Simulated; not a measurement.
Mt, 109 electrons, occupied as [Hg] 5f14 6p4 6d7 7s2 7p2 (a chosen configuration; the ground configuration is not known). All-electron calculation, scalar-relativistic Kohn-Sham, BLYP, spin-polarised, spherical densities, finite nucleus; open shells are filled with parallel spins first (spin-orbit coupling, left out, can overturn this in heavy ions); Fermi nuclear charge, rms radius 6.02 fm (estimated from 0.836 A^(1/3) + 0.57 fm). Program: a radial shooting solver on a logarithmic mesh with Libxc functionals.

Unscreened Slater integrals over Kohn-Sham orbitals (hartree). They are taken over the spin-up orbitals.

F0(7p,7p): 0.24084
F2(7p,7p): 0.12848
F0(7p,7s): 0.28259
G1(7p,7s): 0.13590
F0(7p,6d): 0.29831
F2(7p,6d): 0.099052
G1(7p,6d): 0.047011
G3(7p,6d): 0.036553
F0(7s,7s): 0.37109
F0(7s,6d): 0.41929
G2(7s,6d): 0.14314
F0(6d,6d): 0.51613
F2(6d,6d): 0.27528
F4(6d,6d): 0.18478

Derived for the open shells (J is the average intra-shell exchange parameter used in DFT+U). 6d: Racah B = F2/49 - 5 F4/441 = 0.003523 hartree, C = 35 F4/441 = 0.01466 hartree, C/B = 4.16, F4/F2 = 0.671, J = (F2 + F4)/14 = 0.03286 hartree. 7p: J = F2/5 = 0.02570 hartree.

The calculation behind this took 0.38 s on one thread (processor not recorded).
